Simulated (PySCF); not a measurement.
Calculation: B3LYP-D3(BJ)/def2-TZVP // BP86-D3(BJ)/def2-SVP run with PySCF. Isolated molecules, 0 K electronic values unless said otherwise. One relaxed conformer stands for a flexible species; it need not be the lowest. B3LYP has the VWN-RPA correlation part, as in Gaussian. 

Reference species: [Zn(OCH3)(OH)] (neutral, multiplicity 1).

```yaml
mean_distance_from_the_central_atom_to_its_bonded_neighbours: 1.780 Å
coordination_number: 2
```

Changed species: [Zn(OCH3)(F)] (Y = F; the reference has Y = OH).

Predict the effect on the mean distance from the central atom to its bonded neighbours and coordination number.

the mean distance from the central atom to its bonded neighbours falls by 0.021 Å, to 1.759 Å; the coordination number hardly moves.
